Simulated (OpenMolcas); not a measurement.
Nb4+ (d1) in a complex was computed by SS-CASPT2, IPEA 0.25 Eh, imaginary shift 0.1 Eh with the d shell active (OpenMolcas, ANO-RCC-VTZP on the metal). Its lowest spin-free states, and all those of the highest spin:

```csv
2S+1,Degeneracy,E (cm-1)
2,3,0
2,2,32730
```

Problem. Is the site octahedral, tetrahedral or cube-like, axial, or of lower symmetry?

Solution. The states with 2S+1 = 2 have orbital degeneracies 3, 2. Threefold states need a cubic site. For d1 at this spin an octahedron puts the threefold T2 below the twofold E and a tetrahedron or cube puts the twofold E below the threefold T2, so the site is octahedral. The first gap at this spin, 32700 cm-1, is |10Dq| in ligand-field theory. The run had Nb4+ with 6 ligands (hydrogen cyanide (N-bound)) in octahedral coordination (Oh) at 2.18 Å. Ligand basis ANO-RCC-VDZP.

Roots that are degenerate in the reference are averaged as groups; the widest CASPT2 spread within a group is 97 cm-1 (the 3-fold group of multiplicity 2 near 0 cm-1 above the lowest state of its run). Shifts and gaps below about the spread of the groups concerned are not significant. Over all roots computed the reference weight is 0.58; a low but even weight reflects the number of correlated electrons. An orbital triplet at a regular site is open to Jahn-Teller coupling, which can distort the site and quench the lowest spin-orbit gaps and is left out. The least metal-like active orbital is 79 % on the metal (Löwdin) and no ligand orbital is active, so the numbers are rough. Ligand-to-metal charge-transfer states are missing. With one d shell and no ligand orbital active, 10Dq can be off by a tenth or more. No π* orbital is active, which lowers the field, and the bond length is a model value, so 10Dq can be off either way by tens of per cent, and charge-transfer states below the high d-d states are missing. The distance lies 6 % over the 2.06 Å that this model takes as the normal distance (a Shannon-type radius plus a fixed donor radius); by an R⁻⁵ law this alone changes a d-shell field by about -25 %. No measured value stands beside these numbers; the geometry was imposed, not optimised, and the real ion may take another.

The OpenMolcas run behind this (19 atoms in its input) took 93 s of wall time on one thread of Arm Neoverse V1. The command was `OMP_NUM_THREADS=1 MOLCAS_MEM=2457 MOLCAS_PROJECT=a pymolcas a.inp > a.log`. The host was shared with other jobs, which can slow a run.
